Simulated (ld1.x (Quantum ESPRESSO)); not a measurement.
**Pseudopotential generation for Pm: PAW, PBE, scalar-relativistic.**

ld1.x (Quantum ESPRESSO) 7.5 was run on this input:

```
&input
   title='Pm', zed=61., rel=1, dft='PBE', iswitch=3,
   config='[Xe] 4f4 5d1.5 6s1.5 6p0',
   nld=3, rlderiv=3.70, eminld=-5.0, emaxld=5.0, deld=0.02
 /
 &inputp
   pseudotype=3, lpaw=.true., tm=.true., lloc=-2, rcloc=1.75,
   nlcc=.true., new_core_ps=.true., rcore=1.60,
   which_augfun='PSQ', rmatch_augfun_nc=.true.,
   file_pseudopw='Pm.UPF', file_wfcaegen='ae.wfc', file_wfcncgen='nc.wfc', file_beta='beta', file_chi='chi', file_wfcusgen='us.wfc'
 /
6
5S  1  0   2.00   0.00  1.80  2.00  0.0
6S  2  0   1.50   0.00  1.80  2.00  0.0
5P  2  1   6.00   0.00  2.50  3.30  0.0
6P  3  1   0.00   0.00  2.50  3.30  0.0
5D  3  2   1.50   0.00  3.15  3.40  0.0
5D  3  2   0.00   2.85  3.15  3.40  0.0
 &test
   configts(1)='5s2 5p6 5d1.5 6s1.5 6p0'
 /
```

Command:

```bash
ld1.x < Pm.in > Pm.out
```

Resulting log (shortened: banner, matrices, multipoles, cross overlaps and the repeated all-electron block are left out):

```
Program LD1 v.7.5
     --------------------------- All-electron run ----------------------------

     Pm
     scalar relativistic calculation

     atomic number is 61.00
     dft =PBE   lsd =0 sic =0 latt =0  beta=0.20 tr2=1.0E-14
     Exchange-correlation= PBE
                           (   1   4   3   4   0   0   0)
     mesh =1259 r(mesh) = 100.89962 a.u. xmin = -7.00 dx = 0.01250
     1 Ry =  13.60569312 eV, c = 137.03599908

     n l     nl                  e(Ry)          e(Ha)          e(eV)
     1 0     1S 1( 2.00)     -3309.6273     -1654.8136    -45029.7728
     2 0     2S 1( 2.00)      -538.4610      -269.2305     -7326.1353
     2 1     2P 1( 6.00)      -480.8723      -240.4361     -6542.6005
     3 0     3S 1( 2.00)      -117.8168       -58.9084     -1602.9792
     3 1     3P 1( 6.00)       -99.7375       -49.8688     -1356.9983
     4 0     4S 1( 2.00)       -23.7828       -11.8914      -323.5821
     4 1     4P 1( 6.00)       -17.8395        -8.9197      -242.7186
     3 2     3D 1(10.00)       -74.9655       -37.4828     -1019.9579
     5 0     5S 1( 2.00)        -3.2621        -1.6311       -44.3836
     5 1     5P 1( 6.00)        -1.8064        -0.9032       -24.5773
     4 2     4D 1(10.00)        -9.4431        -4.7215      -128.4796
     4 3     4F 1( 4.00)        -0.4892        -0.2446        -6.6565
     5 2     5D 1( 1.50)        -0.1730        -0.0865        -2.3538
     6 0     6S 1( 1.50)        -0.2688        -0.1344        -3.6569
     6 1     6P 1( 0.00)        -0.0881        -0.0441        -1.1993

     final scf error:  7.8E-15 reached in  30 iterations

     Etot =  -20040.916192 Ry,  -10020.458096 Ha, -272670.555611 eV

     Ekin =   21377.299601 Ry,   10688.649801 Ha,  290852.978171 eV
     Encl =  -48708.333513 Ry,  -24354.166757 Ha, -662710.638317 eV
     Eh   =    7746.776239 Ry,    3873.388119 Ha,  105400.260196 eV
     Exc  =    -456.658518 Ry,    -228.329259 Ha,   -6213.155661 eV

     normalization and overlap integrals

     s(1S/1S) =  1.000000  <r> =   0.0232  <r2> =    0.0007  r(max) =   0.0148
     s(2S/2S) =  1.000000  <r> =   0.0990  <r2> =    0.0116  r(max) =   0.0843
     s(2P/2P) =  1.000000  <r> =   0.0871  <r2> =    0.0093  r(max) =   0.0673
     s(3S/3S) =  1.000000  <r> =   0.2605  <r2> =    0.0775  r(max) =   0.2379
     s(3P/3P) =  1.000000  <r> =   0.2588  <r2> =    0.0776  r(max) =   0.2350
     s(4S/4S) =  1.000000  <r> =   0.5920  <r2> =    0.3953  r(max) =   0.5497
     s(4P/4P) =  1.000000  <r> =   0.6263  <r2> =    0.4459  r(max) =   0.5779
     s(3D/3D) =  1.000000  <r> =   0.2363  <r2> =    0.0657  r(max) =   0.1924
     s(5S/5S) =  1.000000  <r> =   1.4188  <r2> =    2.2633  r(max) =   1.2701
     s(5P/5P) =  1.000000  <r> =   1.6555  <r2> =    3.1132  r(max) =   1.4393
     s(4D/4D) =  1.000000  <r> =   0.6847  <r2> =    0.5436  r(max) =   0.6000
     s(4F/4F) =  1.000000  <r> =   0.9632  <r2> =    1.2292  r(max) =   0.6229
     s(5D/5D) =  1.000000  <r> =   2.9863  <r2> =   11.0548  r(max) =   2.0681
     s(6S/6S) =  1.000000  <r> =   4.2444  <r2> =   20.4959  r(max) =   3.5845
     s(6P/6P) =  1.000000  <r> =   5.9971  <r2> =   41.5371  r(max) =   4.8386

     ------------------------ End of All-electron run ------------------------

     --------------------- Generating PAW atomic setup --------------------

      Generating local potential from pseudized AE potential:
      Matching radius rcloc =   1.7500
      Enforcing V''(0)=0 (lloc=-2)

      Local pseudo, rcloc= 1.758 Estimated cut-off energy=    10.20 Ry

      Computing core charge for nlcc:

       r > 1.61 : true rho core
      Core charge pseudized with two Bessel functions
      Integrated core pseudo-charge :   5.23
      Wfc-us  5S rcutus= 1.992  Estimated cut-off energy=    13.42 Ry
      Wfc-us  6S rcutus= 1.992  Estimated cut-off energy=    25.52 Ry
      Wfc-us  5P rcutus= 3.284  Estimated cut-off energy=     8.24 Ry
      Wfc-us  6P rcutus= 3.284  Estimated cut-off energy=    15.44 Ry
      Wfc-us  5D rcutus= 3.367  Estimated cut-off energy=    10.16 Ry
      Wfc-us  5D rcutus= 3.367  Estimated cut-off energy=    11.28 Ry

     Required augmentation: PSQ   radius:    3.400000

     Q pseudized with Bessel functions
     Expected ecutrho=     104.6830 due to l1=  0   l2=  2

     Estimated PAW energy = -513.037094 Ryd

     ------------------- End of pseudopotential generation -------------------

     Computing logarithmic derivative in   3.69838
     Computing logarithmic derivative in   3.69838
     Computing the partial wave expansion
     R is outside the sphere for l=    0 j= 0.00
     R is outside the sphere for l=    0 j= 0.00
     R is outside the sphere for l=    1 j= 0.00
     R is outside the sphere for l=    1 j= 0.00
     R is outside the sphere for l=    2 j= 0.00
     R is outside the sphere for l=    2 j= 0.00

     ---------------------- Testing the pseudopotential ----------------------

     Pm
     scalar relativistic calculation

     atomic number is 61.00   valence charge is 11.00
     dft = SLA  PW   PBX  PBC   lsd =0 sic =0 latt =0  beta=0.20 tr2=1.0E-14
     mesh =1259 r(mesh) = 100.89962 xmin = -7.00 dx = 0.01250

     n l     nl             e AE (Ry)        e PS (Ry)    De AE-PS (Ry)
     1 0     5S   1( 2.00)       -3.26214       -3.26213       -0.00001
     2 1     5P   1( 6.00)       -1.80640       -1.80639       -0.00001
     3 2     5D   1( 1.50)       -0.17300       -0.17299       -0.00000
     2 0     6S   1( 1.50)       -0.26878       -0.26877       -0.00001
     3 1     6P   1( 0.00)       -0.08814       -0.08814        0.00000

     eps = 1.6E-15  iter =  6

     Etot =  -20040.916192 Ry,  -10020.458096 Ha, -272670.555611 eV
     Etotps =  -513.037087 Ry,    -256.518543 Ha,   -6980.225163 eV

     Ekin =     127.972121 Ry,      63.986060 Ha,    1741.149402 eV
     Encl =    -238.404673 Ry,    -119.202337 Ha,   -3243.660824 eV
     Ehrt =      54.053976 Ry,      27.026988 Ha,     735.441809 eV
     Ecxc =    -456.658510 Ry,    -228.329255 Ha,   -6213.155551 eV
     (Ecc =      -6.543116 Ry,      -3.271558 Ha,     -89.023625 eV)

     ---------------------- End of pseudopotential test ----------------------
```

The ghost test of this file was not conclusive. Its overlap operator is not positive definite in a basis up to 400 Ry (lowest eigenvalue p -0.34), so the file is unfit for use: the generalised eigenproblem breaks down once the basis is large enough, and its test numbers describe a broken file.

Generation and configuration tests took about 1.4 s on one core of a shared server CPU.

Transferability test of the new file with ld1.x, input:

```
&input
   title='Pm', zed=61., rel=1, dft='PBE', iswitch=2,
   config='[Xe] 4f4 5d1.5 6s1.5 6p0'
 /
 &test
   file_pseudo='Pm.UPF', nconf=8,
   configts(1)='5s2 5p6 5d1.5 6s1.5 6p0',
   configts(2)='5s2 5p6 5d1 6s2 6p0',
   configts(3)='5s2 5p6 5d1 6s1 6p0',
   configts(4)='5s2 5p6 5d1 6s0 6p0',
   configts(5)='5s2 5p6 5d0 6s2 6p0',
   configts(6)='5s2 5p6 5d1 6s0 6p2',
   configts(7)='5s2 5p6 5d1 6s1.5 6p0',
   configts(8)='5s2 5p6 5d1 6s1 6p1'
 /
```

```bash
ld1.x < Pm.test.in > Pm.test.out
```

Pseudopotential blocks of its output, shortened (energy terms left out):

```
     ---------------------- Testing the pseudopotential ----------------------

     n l     nl             e AE (Ry)        e PS (Ry)    De AE-PS (Ry)
     1 0     5S   1( 2.00)       -3.26214       -3.26213       -0.00001
     2 1     5P   1( 6.00)       -1.80640       -1.80639       -0.00001
     3 2     5D   1( 1.50)       -0.17300       -0.17299       -0.00000
     2 0     6S   1( 1.50)       -0.26878       -0.26877       -0.00001
     3 1     6P   1( 0.00)       -0.08814       -0.08814        0.00000

     eps = 1.6E-15  iter =  6

     Etot =  -20040.916192 Ry,  -10020.458096 Ha, -272670.555611 eV
     Etotps =  -513.037087 Ry,    -256.518543 Ha,   -6980.225163 eV

     ---------------------- End of pseudopotential test ----------------------

          ---------------------- Testing the pseudopotential ----------------------

     n l     nl             e AE (Ry)        e PS (Ry)    De AE-PS (Ry)
     1 0     5S   1( 2.00)       -3.32304       -3.31224       -0.01080  !
     2 1     5P   1( 6.00)       -1.86282       -1.85476       -0.00806  !
     3 2     5D   1( 1.00)       -0.20848       -0.20670       -0.00178
     2 0     6S   1( 2.00)       -0.28895       -0.28907        0.00012
     3 1     6P   1( 0.00)       -0.09840       -0.09831       -0.00009

     eps = 3.4E-15  iter = 15

     Etot =  -20040.960291 Ry,  -10020.480145 Ha, -272671.155609 eV
     Etotps =  -513.081715 Ry,    -256.540857 Ha,   -6980.832357 eV
     dEtot_ae =      -0.044099 Ry
     dEtot_ps =      -0.044628 Ry,   Delta E=       0.000529 Ry

     ---------------------- End of pseudopotential test ----------------------

          ---------------------- Testing the pseudopotential ----------------------

     n l     nl             e AE (Ry)        e PS (Ry)    De AE-PS (Ry)
     1 0     5S   1( 2.00)       -3.77413       -3.76169       -0.01244  !
     2 1     5P   1( 6.00)       -2.31312       -2.30372       -0.00940  !
     3 2     5D   1( 1.00)       -0.62818       -0.62558       -0.00260
     2 0     6S   1( 1.00)       -0.65339       -0.65328       -0.00011
     3 1     6P   1( 0.00)       -0.41185       -0.41202        0.00017

     eps = 3.1E-15  iter = 18

     Etot =  -20040.492897 Ry,  -10020.246448 Ha, -272664.796387 eV
     Etotps =  -512.614193 Ry,    -256.307097 Ha,   -6974.471401 eV
     dEtot_ae =       0.423295 Ry
     dEtot_ps =       0.422894 Ry,   Delta E=       0.000401 Ry

     ---------------------- End of pseudopotential test ----------------------
```

The test run then stopped with an error in new_paw_hamiltonian: “negative rho”.
